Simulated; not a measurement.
Reaction (cleavage of the Ga–Sn bond): `[CH3][SnH2][GaH2]` + dimethylamine → `C[N](C)[GaH2]` + `[CH3][SnH3]`

Gas-phase electronic energies from the program, PBE0-D4/def2-TZVP geometries. CCSD(T)/CBS is the MP2 limit (def2-TZVPP, def2-QZVPP) plus CCSD(T) − MP2 in def2-TZVPP, frozen cores. DFT in def2-TZVPP. def2 core potentials past Kr. For Ga, Sn outer-core shells are correlated without core-valence functions, which leaves a few kJ/mol of doubt a bond. Scalar relativity is left out up to krypton.

`[CH3][SnH2][GaH2]`:

```xyz
10

C    -1.365    1.009   -0.615
Sn    0.483   -0.088   -0.684
Ga    1.157   -1.175    1.604
H    -1.586    1.425   -1.598
H    -2.179    0.348   -0.316
H    -1.288    1.822    0.107
H     0.333   -1.297   -1.894
H     1.712    0.980   -1.230
H     0.222   -1.060    2.867
H     2.510   -1.965    1.757
```

`CNC`:

Cartesian coordinates in Å:
```
C -0.915 0.126 -0.780
N 0.471 -0.173 -0.503
C 0.830 0.067 0.876
H -1.150 -0.125 -1.816
H -1.089 1.198 -0.652
H -1.628 -0.404 -0.125
H 0.671 -1.134 -0.747
H 0.749 1.136 1.093
H 1.867 -0.227 1.049
H 0.193 -0.465 1.605
```

`C[N](C)[GaH2]`:

Z-matrix (Å, degrees):
```
C
N 1 1.440
H 1 1.092 2 110.8
H 1 1.100 2 111.5 3 120.2
H 1 1.100 2 111.5 3 -120.2
C 2 1.440 1 112.9 3 180.0
Ga 2 1.820 1 123.6 3 -0.0
H 6 1.092 2 110.8 1 180.0
H 6 1.100 2 111.6 1 59.8
H 6 1.100 2 111.6 1 -59.8
H 7 1.561 2 116.1 1 -180.0
H 7 1.561 2 116.1 1 0.0
```

`[CH3][SnH3]`:

Cartesian coordinates in Å:
```
C 0.838 0.264 -0.743
Sn -0.720 -0.227 0.639
H 1.392 -0.635 -1.013
H 1.524 0.981 -0.292
H 0.411 0.701 -1.646
H -1.794 -1.357 -0.062
H -0.053 -0.906 2.059
H -1.596 1.179 1.059
```

| species | ωB97M-V energy (Eh) |
| --- | --- |
| `[CH3][SnH2][GaH2]` | -2181.26392 |
| `CNC` | -135.13593 |
| `C[N](C)[GaH2]` | -2060.48902 |
| `[CH3][SnH3]` | -255.91235 |

Q: Work out ΔE.

A: ΔE = (-2060.48902) + (-255.91235) − (-2181.26392) − (-135.13593) = -0.00152 Eh = -4.0 kJ/mol. CCSD(T)/CBS gives -6.4 kJ/mol.

Largest T1 diagnostic among the species: 0.015.

From PBE to PBE0 (25 % exact exchange), in def2-TZVPP and without D4, ΔE moves by +3.5 kJ/mol. The D4 term adds −5.4 kJ/mol with B3LYP and −2.6 kJ/mol with PBE0; it sums over pairs of atoms, weighted by their polarisabilities, and B3LYP, whose exchange is more repulsive, gets the larger term. At CCSD(T), def2-SVP lies −15.2 kJ/mol from the extrapolated value and def2-TZVPP −6.6 kJ/mol.

B3LYP here is the variant with VWN-RPA as its local correlation; programs differ in this.

Wall times of runs on species here (8 to 12 atoms): PBE0-D4/def2-TZVPP single point (4 runs), 0.95 to 6 s each on 2 to 4 threads; CCSD(T)/def2-SVP single point (4 runs), 1 to 14 s each on 2 to 4 threads; wB97M-V/def2-TZVPP single point (4 runs), 3.3 to 24 s each on 2 to 4 threads; MP2/def2-QZVPP single point (3 runs), 4.7 to 41 s each on 2 threads; CCSD(T)/def2-TZVPP single point (4 runs), 12 s to 9.9 min each on 2 to 4 threads; PBE0-D4/def2-TZVP vibrational analysis (4 runs), 30 s to 4.2 min each on 2 to 4 threads. The processor was Arm Neoverse V1 (where recorded). Some hosts were shared, so the times are rough. The program was a development build.
